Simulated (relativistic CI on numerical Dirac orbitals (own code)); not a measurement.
**Inner-shell lines of Md⁸⁹⁺**

Method of calculation: Dirac-Coulomb-Breit CI, orbitals from a KLI potential per configuration, a model potential for QED, valence Slater integrals scaled by 0.9 (own radial code, finite nucleus).

Configuration list (outside the closed core 2s2 2p6): 1s2.3s2, 1s.3s2.3p, 1s.3s2.4p, 1s.3s.3p.4p, 1s2.3s.3p, 1s.3s.3p2. Levels of other configurations are missing.

The table holds the strongest lines. The upper levels have an inner-shell vacancy. Auger decay, open to those above the ionisation limit, is not computed, and radiative decays to configurations outside the model are missing too. Absolute energies can be off by a few tenths of a per cent, and at this charge the scaling can make term splittings too narrow, so close lines can change order. LS names give the leading component, which can be well under half, for lower levels too. Brackets number the levels in order of energy.

| λ (Å) | Upper | Lower | A (s⁻¹) | gA (s⁻¹) |
| --- | --- | --- | --- | --- |
| 0.0885113 | 1s.3s.3p2 5P_1 [8] | 1s2.3s.3p 3P°_1 [3] | 8.04e+15 | 2.41e+16 |
| 0.0884896 | 1s.3s2.3p 3P°_1 [6] | 1s2.3s2 1S_0 [1] | 8.32e+15 | 2.50e+16 |
| 0.088488 | 1s.3s.3p2 5P_2 [12] | 1s2.3s.3p 3P°_2 [4] | 5.42e+15 | 2.71e+16 |
| 0.0884864 | 1s.3s.3p2 3D_2 [15] | 1s2.3s.3p 1P°_1 [5] | 4.87e+15 | 2.43e+16 |
| 0.0884825 | 1s.3s.3p2 3D_3 [13] | 1s2.3s.3p 3P°_2 [4] | 8.12e+15 | 5.69e+16 |
| 0.088475 | 1s.3s.3p2 1P_1 [17] | 1s2.3s.3p 1P°_1 [5] | 7.62e+15 | 2.28e+16 |
| 0.0884692 | 1s.3s.3p2 3P_1 [14] | 1s2.3s.3p 3P°_2 [4] | 6.86e+15 | 2.06e+16 |
| 0.0884651 | 1s.3s.3p2 3P_0 [9] | 1s2.3s.3p 3P°_1 [3] | 1.31e+16 | 1.31e+16 |
| 0.0884471 | 1s.3s.3p2 1D_2 [18] | 1s2.3s.3p 1P°_1 [5] | 3.42e+15 | 1.71e+16 |
| 0.0874055 | 1s.3s.3p2 3P_1 [14] | 1s2.3s.3p 3P°_1 [3] | 5.86e+15 | 1.76e+16 |
| 0.0873911 | 1s.3s.3p2 3P_1 [14] | 1s2.3s.3p 3P°_0 [2] | 1.14e+16 | 3.41e+16 |
| 0.0873903 | 1s.3s.3p2 3D_2 [15] | 1s2.3s.3p 3P°_1 [3] | 1.11e+16 | 5.53e+16 |
| 0.0873821 | 1s.3s.3p2 3P_0 [16] | 1s2.3s.3p 3P°_1 [3] | 1.73e+16 | 1.73e+16 |
| 0.087379 | 1s.3s.3p2 1P_1 [17] | 1s2.3s.3p 3P°_1 [3] | 8.71e+15 | 2.61e+16 |
| 0.0873726 | 1s.3s.3p2 5P_3 [20] | 1s2.3s.3p 3P°_2 [4] | 4.60e+15 | 3.22e+16 |
| 0.0873647 | 1s.3s.3p2 1P_1 [17] | 1s2.3s.3p 3P°_0 [2] | 6.01e+15 | 1.80e+16 |
| 0.0873614 | 1s.3s2.3p 1P°_1 [11] | 1s2.3s2 1S_0 [1] | 1.76e+16 | 5.29e+16 |
| 0.0873519 | 1s.3s.3p2 1D_2 [18] | 1s2.3s.3p 3P°_1 [3] | 5.46e+15 | 2.73e+16 |
| 0.0873508 | 1s.3s.3p2 1P_1 [23] | 1s2.3s.3p 1P°_1 [5] | 2.23e+16 | 6.68e+16 |
| 0.0873446 | 1s.3s.3p2 3P_2 [21] | 1s2.3s.3p 3P°_2 [4] | 2.29e+16 | 1.15e+17 |
| 0.0873339 | 1s.3s.3p2 3P_2 [24] | 1s2.3s.3p 1P°_1 [5] | 5.77e+15 | 2.88e+16 |
| 0.0873329 | 1s.3s.3p2 3S_1 [22] | 1s2.3s.3p 3P°_2 [4] | 1.10e+16 | 3.30e+16 |
| 0.0842969 | 1s.3s.3p.4p 3D_2 [28] | 1s2.3s.3p 3P°_1 [3] | 3.00e+15 | 1.50e+16 |
| 0.0842492 | 1s.3s.3p.4p 3D_3 [44] | 1s2.3s.3p 3P°_2 [4] | 3.03e+15 | 2.12e+16 |
| 0.0838749 | 1s.3s.3p.4p 3D_2 [39] | 1s2.3s.3p 3P°_1 [3] | 3.15e+15 | 1.58e+16 |
| 0.0838586 | 1s.3s.3p.4p 3D_1 [41] | 1s2.3s.3p 3P°_0 [2] | 4.63e+15 | 1.39e+16 |
| 0.0838375 | 1s.3s.3p.4p 3P_2 [53] | 1s2.3s.3p 3P°_2 [4] | 3.74e+15 | 1.87e+16 |
| 0.0838345 | 1s.3s.3p.4p 5P_3 [54] | 1s2.3s.3p 3P°_2 [4] | 3.32e+15 | 2.32e+16 |
| 0.0838317 | 1s.3s2.4p 1P°_1 [35] | 1s2.3s2 1S_0 [1] | 7.23e+15 | 2.17e+16 |
| 0.0838301 | 1s.3s.3p.4p 3P_1 [55] | 1s2.3s.3p 3P°_2 [4] | 6.73e+15 | 2.02e+16 |
| 0.0838278 | 1s.3s.3p.4p 3D_2 [60] | 1s2.3s.3p 1P°_1 [5] | 3.42e+15 | 1.71e+16 |
| 0.0838278 | 1s.3s.3p.4p 3D_2 [43] | 1s2.3s.3p 3P°_1 [3] | 3.64e+15 | 1.82e+16 |
| 0.0838184 | 1s.3s.3p.4p 3D_3 [56] | 1s2.3s.3p 3P°_2 [4] | 2.34e+15 | 1.63e+16 |
| 0.0838138 | 1s.3s.3p.4p 3P_2 [58] | 1s2.3s.3p 3P°_2 [4] | 2.74e+15 | 1.37e+16 |
| 0.0838103 | 1s.3s.3p.4p 1P_1 [63] | 1s2.3s.3p 1P°_1 [5] | 4.77e+15 | 1.43e+16 |

Time and hardware: the run behind this took 0.97 s (wall time) on one thread (processor not recorded).
